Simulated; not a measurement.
Ideal-gas functions of CH5ClNSi (`CN[SiH]Cl`) radical at 298.15 K and 1 bar, from a frequency run at PBE0-D4/def2-TZVP.

Molar mass 94.6 g/mol, point group C1 (symmetry number 1), electronic degeneracy 2, moments of inertia 61.142, 189.353, 239.325 u Å². Harmonic wavenumbers (cm⁻¹, unscaled): 74, 109, 203, 331, 379, 514, 661, 706, 825, 1097, 1139, 1160, 1401, 1459, 1485, 1513, 2161, 3025, 3084, 3128, 3617.

Use S(trans) = R[1.5 ln M + 2.5 ln T − 1.1517]; rotational temperatures θ = 24.2544 K / I; S(rot) = R[ln(√π/σ · √(T³/θAθBθC)) + 1.5]; for each mode x = 1.438777 ν̃/T, S = R[x/(eˣ − 1) − ln(1 − e⁻ˣ)] and H = RT x/(eˣ − 1); 1 cm⁻¹ = 0.0119627 kJ/mol; R = 8.31446 J/(mol·K).

Question: By hand: the entropy, in J/(mol·K).

Answer: Translation 165.6. Rotation: θ = 0.3967, 0.1281, 0.1013 K, giving 110.2. Vibration, mode by mode: 16.92, 13.75, 8.81, 5.25, 4.36, 2.61, 1.49, 1.25, 0.79, 0.26, 0.22, 0.20, 0.07, 0.06, 0.05, 0.05, 0.00, 0.00, 0.00, 0.00, 0.00, in all 56.2. Electronic 5.8. Sum 337.8 J/(mol·K).

Question: By hand: H − E and G − E in kJ/mol, counted from the electronic energy.

Answer: Zero-point energy ½ × 28071 × 0.0119627 = 167.9; thermal vibration 8.9; translation, rotation and pV give 4 RT = 9.9. H − E = 186.7 kJ/mol, and G − E = 186.7 − 298.15 × 337.8/1000 = 86.0 kJ/mol.

Vibration gives 17 % of the entropy, 30.7 J/(mol·K) of it from the modes under 150 cm⁻¹: soft modes count most, and the harmonic formula is weakest for them. The sum counts one conformer and one mirror image; others add a mixing term.

Wall-clock times of runs on this molecule (9 atoms): PBE0-D4/def2-TZVP relaxation, 40 s; PBE0-D4/def2-TZVP vibrational analysis, 1.7 min. They ran on 4 threads of Arm Neoverse V2. The hosts were shared, so the times are rough. The program was a development build.
